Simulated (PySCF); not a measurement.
F$_{3}$Ge, charge +1, singlet, at a GFN2-xTB geometry (a state made from the parent by changing its charge). Base run: CAMB3LYP/def2-SVP (PySCF).

Geometry (Å):
```xyz
4

F     -1.0696    -1.2973     0.0373
Ge     0.0000     0.0000     0.0000
F      1.6585    -0.2779    -0.0228
F     -0.5889     1.5752    -0.0146
```
Charge +1, spin multiplicity 1.
All else is at PySCF's defaults.
Base energy -2375.77571 Eh.

Each row names what was changed in the base input (with any setting that the change needs).

| change | ΔE vs base (µEh) | grid points | electrons on the grid | outcome |
|---|---|---|---|---|
| base | 0.0 | 63432 | 57.99998 | converged |
| grids.prune = dft.gen_grid.sg1_prune | - | - | - | input refused |
| grids.atom_grid = (75, 302) | 24.8 | 55824 | 57.99996 | converged |
| grids.atom_grid = (99, 590) | -17.2 | 124360 | 58.00000 | converged |
| grids.radi_method = mura_knowles | 0.0 | 60416 | 57.99998 | converged |
| grids.radi_method = delley | 4.1 | 66480 | 57.99998 | converged |
| grids.becke_scheme = stratmann | -16.8 | 63432 | 58.00001 | converged |
| grids.atom_grid = (150, 974) | -17.5 | 310440 | 58.00000 | converged |
| grids.prune = dft.gen_grid.treutler_prune | -0.1 | 57984 | 57.99998 | converged |
| small_rho_cutoff = 0 | 0.0 | 63432 | 57.99998 | converged |
| grids.atom_grid = (30, 110) | 162 | 9832 | 57.99883 | converged |

- grids.prune = dft.gen_grid.sg1_prune: ended with `IndexError: index 32 is out of bounds for axis 0 with size 19`
